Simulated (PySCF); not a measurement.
**Removing the step error of a finite difference**

System: C₂H₆SZn (SMILES C[CH2][Zn][SH]), singlet, geometry from GFN2-xTB (such geometries of metal compounds can be far from the true shape). Level: PBE/6-31G, polarisability in PySCF. Sums are taken with unrounded values, so a last digit can differ.

Second differences of the energy in a field along z gave a polarisability along z of 62.516 bohr³ at step 0.005 and 63.043 bohr³ at step 0.02 (atomic units).

### Question
Extrapolate to zero step.

### Answer
The leading error of a symmetric difference goes as h², so A(h) = A0 + c h². Then c = (63.043 - (62.516))/(0.02² - 0.005²) = 1400 (atomic units) and A0 = 62.516 - c × 0.005² = 62.481 bohr³. The analytic value from the same program and level is 62.482 bohr³: the smaller step missed it by 0.034, the extrapolation by -0.001.
